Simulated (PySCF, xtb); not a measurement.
C3H9FSi2, SMILES F/C=C(/[SiH3])C[SiH3].

GFN2-xTB (xtb 6.7.1) at its own geometry gives an orbital gap of 4.10 eV and a dipole moment of 1.84 D.

The structure is a stationary point at B3LYP-D3(BJ)/def2-SVP. The structure was generated by enumeration; whether it is a known compound was not checked. One conformer was computed; it need not be the lowest.

Question: What does ωB97X/def2-TZVP (PySCF) give? (An estimate is asked for; the answer gives what the named calculation found.)

Answer: gap 11.42 eV (levels -9.51 and 1.91 eV), dipole 0.82 D.
